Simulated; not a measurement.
Species: H$_{2}$InO$_{2}$, SMILES `[OH][In][OH]` (charge 0, multiplicity 2).

Question: Give a relaxed geometry from PBE-D3(BJ)/def2-TZVP.

Answer: This is not unique; one that fits is the end point of this relaxation (other conformers can exist; outside a Z-matrix the atoms follow the SMILES, hydrogens last).
Bonded distances (Å): O1–In2 2.041, O1–H4 0.977, In2–O3 2.049, O3–H5 0.974. Angles (°): In2–O1–H4 107.0, O1–In2–O3 113.5, In2–O3–H5 112.4.
